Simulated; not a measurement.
Cost and result up the ladder for the cluster GeC₅ (6 atoms). Total charge 0; singlet. Geometry: PBE-D4/def2-SVP.

```xyz
6

Ge   -0.768    2.161    0.031
C     0.253    0.699   -0.720
C    -0.153   -0.884    0.667
C     0.671   -0.572   -0.687
C    -0.631    0.364    0.735
C     0.628   -1.768   -0.025
```

The program on 4 threads of Arm Neoverse V2 on a shared host. Times are rough, and most runs start from the orbitals of an earlier one. No level here is sound enough to serve as a yardstick. Binding counts from free atoms at the same level (Ge triplet, C triplet; other spins of the atoms weren't run), without zero-point energy or a counterpoise term.

Correlated methods freeze 14 core orbitals; core or outer-core shells of Ge are correlated, in sets that lack core-valence functions. Another isomer (singlet) lies 0.74 eV lower at PBE0-D4/def2-TZVP; other spin states weren't run for this one.

Run but left out: B2PLYP/def2-TZVP (restricted singlet, unstable in another Hartree–Fock run and untested here).

Correlated methods converge slowly with the basis.

```tsv
level	functions	wall time	binding energy per atom (eV)	remarks
PBE-D4/def2-SVP	102	0.8 s	5.34	restricted SCF unstable in HF
PBE0-D4/def2-SVP	102	1.1 s	5.05	restricted SCF unstable in HF
BLYP-D4/def2-TZVP	203	1.7 s	4.93	restricted SCF unstable in HF
PBE-D4/def2-TZVP (with forces)	203	1.9 s	5.26	restricted SCF unstable in HF
PBE0-D4/def2-TZVP	203	2.7 s	4.97	restricted SCF unstable in HF
CAM-B3LYP-D4/def2-TZVP	203	3 s	4.74	restricted SCF unstable in HF
MP2/def2-TZVP	203	3 s	5.00	restricted SCF unstable
r2SCAN-D4/def2-TZVP	203	3.7 s	4.92	restricted SCF unstable in HF
CCSD(T)/def2-TZVPP	203	83 s	4.63	large T1 (0.022), restricted SCF unstable
```
